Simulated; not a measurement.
Reactions of C$_{2}$H$_{6}$Cl$_{2}$Si, SMILES `[SiH3]CC(Cl)Cl`.

Calculated with an electronic-structure code (gas phase, PBE0-D4/def2-TZVP geometries, no zero-point term in ΔE). CCSD(T)/CBS is the MP2 limit (def2-TZVPP, def2-QZVPP) plus CCSD(T) − MP2 in def2-TZVPP, frozen cores. This one scheme is used for every species. DFT in def2-TZVPP. Triplets are unrestricted, without spin–orbit coupling. One conformer a species, not always the lowest.

```tsv
reaction	ωB97X-V (kcal/mol)	B2PLYP (kcal/mol)	PBE0-D4 (kcal/mol)	r2SCAN-D4 (kcal/mol)
`[SiH3]CC(Cl)Cl` → `[SiH3]C(Cl)Cl` + `[CH2]` (triplet)	110.8	105.4	107.8	103.0
`[SiH3]CC(Cl)Cl` + H₂ → `CC(Cl)Cl` + SiH₄	-8.2	-9.5	-7.5	-7.1
`[SiH3]CC(Cl)Cl` + `CC(C)S` → `CC(C)S[SiH3]` + `CC(Cl)Cl`	-15.3	-15.8	-16.2	-16.3
`[SiH3]CC(Cl)Cl` → `C[SiH](Cl)CCl`	-49.7	-50.5	-50.1	-51.0
`[SiH3]CC(Cl)Cl` + HCl → `ClCC(Cl)Cl` + SiH₄	13.5	13.3	14.3	14.3
```

(1) Give the CCSD(T)/CBS values in the same order. (Best estimate.)

Largest T1 diagnostic: 0.011, for `[CH2]` (triplet).

Results:

(1) Computed: 108.3, -7.2, -15.7, -50.2, 14.5 kcal/mol.

Wall-clock times of runs on species here: PBE0-D4/def2-TZVP vibrational analysis (8 runs), 0.15 s to 2.1 min each. They ran on 2 to 4 threads of various AMD EPYC, Arm Neoverse and Intel Xeon processors (where recorded). Some shared hosts; development build.
